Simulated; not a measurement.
Results of a calculation; reference values are marked as such.
Ra45+, 43 electrons, occupied as [Kr] 4d7. Code: a radial shooting solver on a logarithmic mesh with Libxc functionals. Model: Dirac Kohn-Sham, relativistic LDA (MacDonald-Vosko exchange, VWN5 correlation), spin-unpolarised, spherical densities, finite nucleus; open shells fill j = l - 1/2 first; Fermi nuclear charge, rms radius 5.7211 fm.

Normalised radial functions P(r) = r R(r) (large component), r in bohr:

r           4s1/2
0.002031   0.4267
0.002982   0.5135
0.004343   0.5805
0.006377   0.5938
0.009362   0.4950
0.01374    0.2219
0.02002   -0.2276
0.02939   -0.7317
0.04315   -0.8905
0.06284   -0.2755
0.09226    0.9123
0.1355     1.1981
0.1989    -0.4691
0.2896    -2.0673
0.4252    -1.4744
0.6243    -0.3168
0.9093    -0.0166
1.335     -0.0001

4s1/2: eigenvalue -2993.8 eV, 3 radial nodes at r = 0.0168, 0.0690, 0.183 bohr, <r> = 0.320 bohr, 90 % of the charge inside 0.455 bohr.

Timing: the run behind this needed 0.14 s on one thread (processor not recorded).
